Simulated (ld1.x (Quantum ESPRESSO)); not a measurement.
# Pseudopotential generation for plutonium: TM, LDA (PZ), scalar-relativistic.

plutonium, norm-conserving Troullier–Martins (Kleinman–Bylander form), made with ld1.x (Quantum ESPRESSO) 7.5 (LDA (PZ), scalar-relativistic). Core [Rn], reference 5f6 6d0 7s1.5 7p0 (charge +0.5). Waves: 7s (bound): rc 2.45 bohr; 7p (bound, empty): rc 4.20 bohr; 6d (bound, empty): rc 4.00 bohr; 5f (bound): rc 1.25 bohr. Local part: all-electron potential smoothed inside 1.00 bohr (lloc = -1). Core correction: a·sin(br)/r model core, default radius (core density twice the valence density).

* Cutoffs needed: 140 Ry and 160 Ry (the cutoffs (Ry, on a coarse ladder) from which the occupation-weighted sum of valence levels, in a spherical-Bessel basis at the reference potential, stays within 10 and 1 mRy of its value at 400 Ry)
* Ghost test: ghost states, extra bound levels that the all-electron valence spectrum of the same l lacks: s at -388.7 eV, p at -386.3 eV, s at -100.9 eV, d at -85.5 eV, p at -61.2 eV; a true bound ghost makes a file unfit for plane-wave use (spherical-Bessel basis up to 400 Ry, 20 bohr box)
* Largest excitation error: -3510 meV (all-electron minus pseudo) for 5f4 6d0 7s0 7p0, out of 7 test configurations

The calculation behind this took 2.6 s of wall time on one thread (processor not recorded).
